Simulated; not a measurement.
Program: an electronic-structure code. Geometries: PBE0-D4/def2-TZVP. ΔE: electronic, gas phase. CCSD(T)/CBS adds triple-zeta CCSD(T) − MP2 to the extrapolated MP2 energy (def2 sets, frozen cores). This one scheme is used for every species. Functionals use def2-TZVPP. B3LYP here is the variant with VWN-RPA as its local correlation; programs differ in this. One conformer a species, not always the lowest.

`CBCBO` + H–F → `OBCF` + `BC`  (substitution at a C–B bond)

`CBCBO`:

```xyz
13

C     1.491   -0.101   -1.222
B     0.882   -0.399    0.181
C    -0.631   -0.667    0.422
B    -1.236    0.594    1.141
O    -2.062    1.471    0.520
H     0.766    0.069   -2.021
H     2.092   -0.978   -1.505
H     2.205    0.728   -1.196
H     1.620   -0.411    1.131
H    -0.727   -1.477    1.157
H    -1.176   -0.916   -0.495
H    -0.976    0.852    2.282
H    -2.249    1.236   -0.393
```

H–F:

```xyz
2

F    -0.338   -0.065   -0.305
H     0.338    0.065    0.305
```

`OBCF`:

Cartesian coordinates in Å:
```
O 0.731 -1.364 -0.446
B -0.163 -0.350 -0.478
C -0.025 0.750 0.636
F -0.982 1.750 0.519
H 0.606 -2.010 -1.145
H -1.017 -0.300 -1.319
H 0.967 1.221 0.597
H -0.116 0.305 1.635
```

`BC`:

Z-matrix (Å, degrees):
```
C
B 1 1.548
H 1 1.091 2 115.2
H 1 1.105 2 103.3 3 -114.8
H 1 1.091 2 115.2 3 130.4
H 2 1.199 1 120.9 3 -157.0
H 2 1.199 1 120.9 3 26.7
```

```csv
level,ΔE (kJ/mol),difference from CCSD(T)/CBS
PBE-D4,124.9,-5.2
r2SCAN-D4,123.0,-7.1
PBE0-D4,126.1,-4.0
B3LYP-D4,113.1,-17.0
ωB97X-V,112.1,-18.0
ωB97M-V,118.8,-11.3
B2PLYP,114.9,-15.2
r2SCAN,121.3,-8.8
PBE0,121.2,-8.9
HF/def2-TZVPP,89.0,-41.1
SCS-MP2/def2-TZVPP,122.6,-7.5
CCSD/def2-TZVPP,121.2,-8.9
HF/def2-QZVPP,89.5,-40.6
SCS-MP2/def2-QZVPP,125.5,-4.6
HF/CBS(def2),89.6,-40.5
CCSD/CBS(def2),125.6,-4.5
CCSD(T)/CBS,130.1,0
```

Largest T1 diagnostic among the species: 0.012.

The D4 term adds +8.6 kJ/mol with B3LYP and +4.9 kJ/mol with PBE0; it sums over pairs of atoms, weighted by their polarisabilities, and B3LYP, whose exchange is more repulsive, gets the larger term. In def2-TZVPP, CCSD(T) changes the Hartree–Fock value by +36.7 kJ/mol (the triples alone add +4.5 kJ/mol) and MP2 changes it by +48.9 kJ/mol.

CCSD(T)/CBS has its own doubt, a few kJ/mol and more with outer-core shells, so smaller differences from it don't rank the levels.

Wall-clock times of runs on species here (2 to 13 atoms): PBE0-D4/def2-TZVPP single point (4 runs), 0.15 to 2.8 s each on 2 to 4 threads; B3LYP-D4/def2-TZVPP single point (4 runs), 0.25 to 4.5 s each on 2 to 4 threads; B97M-V/def2-TZVPP single point (3 runs), 0.45 to 8.5 s each on 2 threads; wB97M-V/def2-TZVPP single point (4 runs), 0.55 to 11 s each on 2 to 4 threads; MP2/def2-QZVPP single point (2 runs), 16 to 26 s each on 2 to 4 threads; PBE0-D4/def2-TZVP vibrational analysis (3 runs), 1.2 to 84 s each on 2 threads. The processor was Arm Neoverse V1 (where recorded). Some hosts were shared, and the program was a development build.
